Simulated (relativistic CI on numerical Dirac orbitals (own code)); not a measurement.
**Rn82+: sensitivity of the levels to the model**

Base calculation: Dirac-Coulomb-Breit CI, orbitals from a KLI potential per configuration, model QED, unscaled Slater integrals.

CI space (outside the closed core 1s2): 2s², 2s2p, 2p², 2p3s, 2p3p, 2s3s, 2s3p, 2s3d, 2s4s, 2s4p, 2s4d, 2s4f, 2s5s, 2s5p, 3s², 2s5d, 2s5f, 2s5g, 3s3p, 3p². Levels of other configurations are missing.

Variants: (1) valence Slater integrals scaled by 0.9; (2) one mean potential for all configurations; (3) non-relativistic limit. Shifts of the energy above 2s² ¹S0, in eV, for the lowest level and the first level of each name with at least 55 % of one term (blank where a level changes its place among those of its configuration and J or its character, or is not in the variant):

```csv
Level,Base,Δ(1),Δ(2),Δ(3)
2s² ¹S0,0.0,0.0,0.0,0.0
2s2p ³P°0,229.6,+1.6,+0.2,-82.6
2s2p ³P°1,268.4,-3.1,+0.2,-121.4
2p² ³P0,633.3,-5.1,+0.9,-254.4
2s2p ³P°2,3208.0,+1.9,+0.2,-3061.0
2s2p ¹P°1,3319.3,-8.8,+0.2,-3036.7
2p² ³P1,3556.8,+0.3,+0.7,-3177.9
2p² ¹D2,3574.3,-2.7,+0.7,
2p² ³P2,6553.0,-1.1,+0.5,
2p² ¹S0,6636.9,-8.2,+0.5,-6110.3
2s3s ³S1,15695.0,-0.7,-0.5,-2344.8
2s3s ¹S0,15740.0,-4.7,-0.3,-2360.4
2s3p ³P°1,15798.3,-1.8,-0.3,
2s3p ³P°0,15799.7,-1.6,-0.3,-2375.3
2p3s ³P°0,15974.1,-1.6,-0.2,-2440.4
2p3s ³P°1,15977.1,-2.2,-0.2,-2443.4
2p3p ³D1,16035.5,+0.5,-0.2,
2p3p ³P0,16107.5,-6.3,+0.4,-2500.9
2s3p ³P°2,16681.8,-1.7,-0.3,-3257.4
2s3p ¹P°1,16690.6,-2.7,-0.3,
2s3d ³D1,16720.7,-1.3,-0.7,-3257.9
2s3d ³D2,16726.2,-2.2,-0.6,-3263.5
```

At this charge energies of transitions that change n are usually good to better than 1 %, and those within a shell (Δn = 0) to a few per cent.

Ionisation energy from the two ground configurations alone: base 27484.1 eV. The NIST ASD value (theoretical) is 27490 eV.

LS names give the leading component of a level, which can be under half, so a name can repeat, a term be missing and a line seem to break the LS rules.

Timing: 4 timed runs behind this took 0.3 to 1.4 s of wall time each, on one thread (processor not recorded).
